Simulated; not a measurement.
Task: All-electron atom: Ra5+ in [Xe] 4f14 5d(3/2: 4, 5/2: 5) 6s2 6p(1/2: 2, 3/2: 2) (not the ground configuration). All-electron calculation, Dirac Kohn-Sham, PBE, spin-unpolarised, spherical densities, finite nucleus; Fermi nuclear charge, rms radius 5.7211 fm. Program: a radial shooting solver on a logarithmic mesh with Libxc functionals.

Spin-orbit splittings of the eigenvalues, e(l+1/2) - e(l-1/2), with zeta = 2 splitting/(2l+1) and mean radii in bohr:

| shell | occ. | splitting (eV) | zeta (eV) | <r> j=l-1/2 | <r> j=l+1/2 |
|---|---|---|---|---|---|
| 2p | 6 | 3075 | 2050 | 0.04921 | 0.05890 |
| 3p | 6 | 700.0 | 466.6 | 0.1480 | 0.1655 |
| 3d | 10 | ? | ? | 0.1431 | 0.1484 |
| 4p | 6 | 178.3 | 118.8 | 0.3429 | 0.3785 |
| 4d | 10 | 33.13 | 13.25 | 0.3777 | 0.3887 |
| 4f | 14 | 8.246 | 2.356 | 0.3846 | 0.3902 |
| 5p | 6 | 39.63 | 26.42 | 0.7644 | 0.8432 |
| 5d | 9 | 5.791 | 2.316 | 0.9612 | 0.9894 |
| 6p | 4 | 7.589 | 5.059 | 1.734 | 1.903 |

Estimate the 3d splitting.

Result: 145.2 eV (zeta = 58.07 eV).

The run behind this needed 0.13 s on one thread (processor not recorded).
